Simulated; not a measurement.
Start from `FC(Br)(Br)Br` and change one atom or group to get `BrC(Br)Br`.

PBE0-D4/def2-TZVP geometries, multiplicity 1.

Scalar relativity is left out up to krypton.

```json
{"property": "HOMO–LUMO gap (PBE/def2-TZVPP) / eV", "`FC(Br)(Br)Br`": "3.88"}
{"property": "LUMO energy (PBE0/def2-TZVPP) / eV", "`FC(Br)(Br)Br`": "-2.20"}
{"property": "size of the dipole moment (PBE/def2-TZVPP) / D", "`FC(Br)(Br)Br`": "0.30"}
{"property": "HOMO energy (B3LYP/def2-TZVPP) / eV", "`FC(Br)(Br)Br`": "-8.04"}
{"property": "zero-point energy (PBE0-D4/def2-TZVP) / kJ/mol", "`FC(Br)(Br)Br`": "24.9"}
{"property": "LUMO energy (PBE/def2-TZVPP) / eV", "`FC(Br)(Br)Br`": "-3.11"}
```

Q: Give the same properties after the change, and the shifts. (Best estimate.)

A: Computed: 
| property | `BrC(Br)Br` | shift |
| --- | --- | --- |
| HOMO–LUMO gap (PBE/def2-TZVPP) / eV | 4.09 | 0.21 |
| LUMO energy (PBE0/def2-TZVPP) / eV | -1.80 | 0.40 |
| size of the dipole moment (PBE/def2-TZVPP) / D | 0.85 | 0.55 |
| HOMO energy (B3LYP/def2-TZVPP) / eV | -7.85 | 0.19 |
| zero-point energy (PBE0-D4/def2-TZVP) / kJ/mol | 47.7 | 22.8 |
| LUMO energy (PBE/def2-TZVPP) / eV | -2.74 | 0.37 |

With PBE0 the HOMO rises by 0.19 eV and the LUMO rises by 0.40 eV, so the gap widens by about 0.21 eV. PBE moves the HOMO by 0.16 eV and ωB97M-V by 0.19 eV. Dipoles are sizes alone; their direction can turn.

B3LYP here is the variant with VWN-RPA as its local correlation; programs differ in this.

Spin–orbit coupling is left out; it splits and shifts lone-pair levels of the heavy atoms by tenths of an eV.

Positive LUMOs are unbound, so they and the gaps depend on the basis.

Wall-clock times of runs on species here (5 atoms): PBE0-D4/def2-TZVPP single point (2 runs), 3.6 to 3.7 s each; B97M-V/def2-TZVPP single point (2 runs), 7.5 to 12 s each; wB97M-V/def2-TZVPP single point (2 runs), 13 to 14 s each; PBE0-D4/def2-TZVP relaxation (2 runs), 25 s each; PBE0-D4/def2-TZVP vibrational analysis (2 runs), 1.9 to 2 min each. They ran on 4 threads of Arm Neoverse V1 or Arm Neoverse V2. The hosts were shared with other jobs. The program was a development build.
